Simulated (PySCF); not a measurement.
## Computed structure and properties of [OsO3(CH3)]+

System: [OsO3(CH3)]+ (singlet); start: template (Cs). Method: PySCF 2.14.0, RKS r2SCAN, Os def2-SVP with ECP60, O def2-SVP, C def2-SVP, H def2-SVP; non-relativistic Hamiltonian with scalar-relativistic core potentials where named; density fitting; no spin-orbit coupling.

Input of the relaxation:

```python
mol = gto.M(atom='''
Os     0.00000     0.02994     0.00000
O      1.46520     0.02994     0.00000
O      0.00000     1.49514     0.00000
O     -1.46520     0.02994     0.00000
C      0.00000    -1.96506     0.00000
H      0.00000    -2.32836    -1.02770
H      0.89000    -2.32836     0.51380
H     -0.89000    -2.32836     0.51380''',
    basis={'Os': 'def2-SVP', 'O': 'def2-SVP', 'C': 'def2-SVP', 'H': 'def2-SVP'},
    ecp={'Os': 'def2-SVP'},
    charge=1, spin=0)
mf = dft.RKS(mol, xc='R2SCAN')
mf.grids.atom_grid = (50, 194)
mf = mf.density_fit()  # fitting sets: Os def2-universal-JKFIT, O def2-universal-JKFIT, C def2-universal-JKFIT, H def2-universal-JKFIT
mf.conv_tol = 1e-08; mf.max_cycle = 55
mf.kernel(dm0)  # dm0: converged density of the start geometry
# quasi-Newton relaxation in Cartesian coordinates to a largest gradient under 0.00045 Eh/bohr, steps kept in the point group
```

Run from Python with OMP_NUM_THREADS=2; the lines above give its settings. Where DIIS fails, smearing, a level shift and second-order steps follow.
It took 7.6 min on 2 threads of Arm Neoverse V2 (shared host), from the converged density of the start.

Course of the relaxation:

| step | energy above end (eV) | largest force component within the symmetry (eV/Å) |
| --- | --- | --- |
| 0 | 17.6750 | 36.109 |
| 1 | 7.9025 | 5.544 |
| 2 | 6.3323 | 6.591 |
| 3 | 4.6312 | 3.930 |
| 4 | 4.0971 | 4.449 |
| 5 | 3.6300 | 4.277 |
| 6 | 2.8312 | 2.179 |
| 7 | 2.5614 | 0.729 |
| 36 | 0.0004 | 0.068 |
| 37 | 0.0003 | 0.061 |
| 38 | 0.0002 | 0.044 |
| 39 | 0.0002 | 0.028 |
| 40 | 0.0001 | 0.032 |
| 41 | 0.0000 | 0.010 |
(The steps between are left out.)

Relaxed geometry (C3v):

```xyz
8

Os    0.0000    0.0044   -0.2697
O     1.4042    0.2181   -1.1774
O     0.0000    0.9027    1.1568
O    -1.4042    0.2181   -1.1774
C     0.0000   -1.9423    0.2987
H     0.0000   -2.5510   -0.6250
H     0.9157   -2.1076    0.8970
H    -0.9157   -2.1076    0.8970
```

```csv
contact,Å
Os1–O2 (O),1.686
Os1–O3 (O),1.686
Os1–O4 (O),1.686
Os1–C5 (CH3),2.028
```

On the finer grid (75, 302):

```yaml
HOMO: -15.55 eV
LUMO: -11.71 eV
Dipole_about_the_centre_of_mass: 4.27 D
Set_of_Mulliken_populations_of_Os1_outside_the_core_potential: s 2.55, p 6.30, d 5.67, f 0.18
D3_BJ_dispersion_energy_not_in_the_energies: -0.047 eV
```

```tsv
atom	Mulliken (e)	Löwdin (e)	spin (e)
Os1	1.30	0.56	0.00
O2	-0.17	0.05	0.00
O3	-0.18	0.05	0.00
O4	-0.17	0.05	0.00
C5	-0.40	-0.06	0.00
H6	0.21	0.12	0.00
H7	0.21	0.12	0.00
H8	0.21	0.12	0.00
```

No frequency check is given for this geometry.

Rigid scan of O along the line from its metal:

```csv
distance to O2 (Å),energy (eV)
1.39,4.665
1.49,1.688
1.59,0.346
1.69,0.000
1.79,0.240
1.89,0.804
1.99,1.530
2.14,2.712
```

Taking off one CH3 (charge -1, singlet; the rest: singlet) in vacuum, both parts rigid, costs 24.20 eV; the small basis without counterpoise inflates it. Most of it is the attraction of opposite charges; other ways to part are cheaper, and one spin state was tried for the rest.

Rigid scan of CH3 along the line from its metal:

| distance to C5 (Å) | energy (eV) |
| --- | --- |
| 1.73 | 1.300 |
| 1.83 | 0.481 |
| 1.93 | 0.101 |
| 2.03 | 0.000 |
| 2.13 | 0.072 |
| 2.23 | 0.246 |
| 2.43 | 0.728 |
| 2.73 | 1.492 |
| 3.13 | 2.322 |
| 3.63 | 3.001 |

One start shape was tried, so this needn't be the lowest isomer.
